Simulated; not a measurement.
Harmonic frequencies (cm⁻¹) at PBE0-D4/def2-TZVP from the program: 103, 150, 350, 377, 506, 564, 730, 756, 818, 871, 897, 941, 962, 1118, 1320, 1402, 1689, 2668, 2717, 3176, 3279.

Each molecule was computed in one conformer, which needn't be the lowest.

Q: Which molecule is it?
A. `[NH2][Zn][O]CF`
B. `[AlH2][CH]1O[SiH2]1`
C. `CC1SB1F`
D. `C=C(F)BS`

A: D.

Wall-clock times of runs on species here: PBE0-D4/def2-TZVP vibrational analysis (4 runs), 53 s to 3.2 min each. They ran on 2 threads of AMD EPYC 7R13 or Arm Neoverse V1, plus one NVIDIA H100 GPU for one of the runs. Shared hosts and GPUs; development build.
